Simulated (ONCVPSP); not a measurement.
# Logarithmic derivatives: Cf (Z = 98), ONCV

* Element: californium
* Generator: ONCVPSP 4.0.1
* Type: optimised norm-conserving Vanderbilt (ONCV)
* Functional: PBE
* Relativity: fully relativistic
* Frozen core: [Xe] 4f14 5d10 5f9
* Valence charge: 11
* Reference configuration: 6s2 6p6 6d1 7s1 (charge +1)
* Partial waves: 6s+7s: rc 2.00 bohr, ncon 3, nbas 6, qcut 6.3 1/bohr, 2 projectors; 6p: rc 1.95 bohr, ncon 4, nbas 7, qcut 7.3 1/bohr, 2 projectors, debl 1.8 Ha; 6d: rc 3.55 bohr, ncon 4, nbas 9, qcut 3.8 1/bohr, 3 projectors, debl 0.4 Ha
* Local potential: polynomial inside 1.30 bohr (lpopt 4, dvloc0 0 Ha)
* Core correction: polynomial model core, fcfact 0.5

Open shells are filled in proportion to 2j + 1.

The phase is arctan(r·R′/R) of the radial function R(r), unwrapped; energies in Ha, scanned from -4 to 5 Ha. A pole is an energy at which the radial function vanishes at the test radius. The pseudo phase is shifted by a multiple of π to meet the all-electron one at the reference energy, and phase errors are pseudo minus all-electron; the curves can meet again beyond the range given. Levels narrower than the energy grid can be missing from the lists of poles.

Q: For each channel, where are the poles, and over which energies does the pseudopotential scatter like the atom?

A:

```json
{"channel": "s", "radius (bohr)": "2.02", "reference energy (Ha)": "-0.37", "poles, all-electron": "-2.08, 4.87", "poles, pseudo": "-2.08, 2.32, 4.93", "unbroken range about the reference energy with phases within 0.05 rad": "below 2.2", "phase error 1 Ha above the reference energy (rad)": "-0.004"}
{"channel": "p3/2", "radius (bohr)": "1.98", "reference energy (Ha)": "-1.12", "poles, all-electron": "0.04", "poles, pseudo": "0.04", "unbroken range about the reference energy with phases within 0.05 rad": "below 3.0", "phase error 1 Ha above the reference energy (rad)": "-0.000"}
{"channel": "p1/2", "radius (bohr)": "1.98", "reference energy (Ha)": "-1.62", "poles, all-electron": "-0.96", "poles, pseudo": "-0.96", "unbroken range about the reference energy with phases within 0.05 rad": "the whole range", "phase error 1 Ha above the reference energy (rad)": "-0.000"}
{"channel": "d5/2", "radius (bohr)": "3.60", "reference energy (Ha)": "-0.27", "poles, all-electron": "-0.08, 1.73, 4.66", "poles, pseudo": "-0.08, 1.57, 1.82", "unbroken range about the reference energy with phases within 0.05 rad": "below 1.6", "phase error 1 Ha above the reference energy (rad)": "-0.000"}
{"channel": "d3/2", "radius (bohr)": "3.60", "reference energy (Ha)": "-0.30", "poles, all-electron": "-0.14, 1.64, 4.53", "poles, pseudo": "-0.14, 1.64, 2.95", "unbroken range about the reference energy with phases within 0.05 rad": "below 2.3", "phase error 1 Ha above the reference energy (rad)": "+0.000"}
```

Note: no bound ghost flagged; GHOST(+) flagged for d5/2 at 44.6 eV, s at 63.2 eV, p3/2 at 169.4 eV.

Phases in the d3/2 channel:

```csv
E (Ha),all-electron,pseudo
-3.98,1.457,1.457
-3.74,1.453,1.453
-3.50,1.448,1.448
-3.26,1.443,1.443
-3.02,1.437,1.437
-2.78,1.429,1.429
-2.54,1.421,1.421
-2.30,1.411,1.411
-2.06,1.399,1.399
-1.82,1.383,1.383
-1.58,1.363,1.363
-1.34,1.334,1.334
-1.10,1.290,1.290
-0.86,1.210,1.210
-0.62,0.983,0.983
-0.38,-0.651,-0.651
-0.14,-1.567,-1.567
0.10,-1.815,-1.815
0.34,-2.241,-2.241
0.58,-3.748,-3.748
0.82,-4.384,-4.384
1.06,-4.555,-4.555
1.30,-4.638,-4.638
1.54,-4.692,-4.693
1.78,-4.738,-4.740
2.02,-4.786,-4.793
2.26,-4.850,-4.881
2.50,-4.972,-5.287
2.74,-5.422,-7.641
2.98,-7.164,-7.870
3.22,-7.592,-8.039
3.46,-7.707,-8.833
3.70,-7.762,-10.593
3.94,-7.797,-10.807
4.18,-7.823,-10.880
4.42,-7.845,-10.919
4.66,-7.865,-10.946
4.90,-7.885,-10.966
```

Cost: the ONCVPSP run behind this needed 16 s of wall time on one thread (processor not recorded).
